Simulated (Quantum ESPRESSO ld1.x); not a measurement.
Task: These are the eigenvalues of the occupied orbitals of an atom or ion with whole-number occupations (hartree). Calculated with ld1.x of Quantum ESPRESSO 7.5: scalar-relativistic Kohn-Sham, LDA (Slater exchange, VWN5 correlation), spin-polarised, spherical densities, point nucleus.

| orbital | eigenvalue |
|---|---|
| 1s up | -5526.66 |
| 1s down | -5526.66 |
| 2s up | -1077.39 |
| 2s down | -1077.39 |
| 2p up | -855.208 |
| 2p down | -855.207 |
| 3s up | -281.111 |
| 3s down | -281.105 |
| 3p up | -220.948 |
| 3p down | -220.942 |
| 3d up | -177.505 |
| 3d down | -177.500 |
| 4s up | -76.2112 |
| 4s down | -76.2067 |
| 4p up | -56.6836 |
| 4p down | -56.6794 |
| 4d up | -40.1400 |
| 4d down | -40.1353 |
| 4f up | -23.6133 |
| 4f down | -23.6070 |
| 5s up | -18.2771 |
| 5s down | -18.2598 |
| 5p up | -11.9607 |
| 5p down | -11.9397 |
| 5d up | -6.22991 |
| 5d down | -6.20660 |
| 6s up | -3.15582 |
| 6s down | -3.13535 |
| 6p up | -1.69509 |
| 6p down | -1.67610 |
| 5f up | -1.02968 |
| 5f down | -1.00640 |
| 7s up | -0.69104 |

Which element is it, and in what charge state? The configuration may be excited. Open shells, if any, are filled with parallel spins first.

Result: Z = 102, nobelium, charge +2: No2+ in [Rn] 5f13 7s1. The list shows which subshells hold electrons but not how many an open one holds; the 1s level, -5526.7 hartree, gives Z - s = 105.1 by -(Z - s)^2/2, which with screening and relativity narrows Z to a few neighbours, and the depths of the outer levels then fix element, charge and occupations together.

Timing: the calculation behind this took 0.97 s of wall time on one thread (processor not recorded).
